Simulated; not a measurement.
Results of a calculation; reference values are marked as such.
Neutral darmstadtium, 110 electrons, occupied as [Rn] 5f14 6d8 7s1 7d1 (a chosen configuration; the ground configuration is not known). Level of theory: Dirac Kohn-Sham, PBE, spin-unpolarised, spherical densities, finite nucleus; open shells fill j = l - 1/2 first; Fermi nuclear charge, rms radius 6.05 fm (estimated from 0.836 A^(1/3) + 0.57 fm) (a radial shooting solver on a logarithmic mesh with Libxc functionals).

Spin-orbit splittings of the eigenvalues, e(l+1/2) - e(l-1/2), with zeta = 2 splitting/(2l+1) and mean radii in bohr:

shell,occ.,splitting (eV),zeta (eV),<r> j=l-1/2,<r> j=l+1/2
2p,6,9784,6523,0.03253,0.04556
3p,6,2355,1570,0.1021,0.1253
3d,10,411.8,164.7,0.1069,0.1133
4p,6,665.7,443.8,0.2324,0.2750
4d,10,109.6,43.86,0.2666,0.2781
4f,14,32.00,9.143,0.2577,0.2630
5p,6,187.3,124.9,0.4791,0.5640
5d,10,26.81,10.72,0.5996,0.6257
5f,14,5.357,1.530,0.7447,0.7633
6p,6,36.57,24.38,1.051,1.295
6d,8,2.608,1.043,1.765,1.907
7p,0,2.844,1.896,3.116,4.203
7d,1,0.02742,0.01097,10.28,10.57

The run behind this needed 0.22 s on one thread of AMD EPYC 7R43. The host was shared with other jobs.
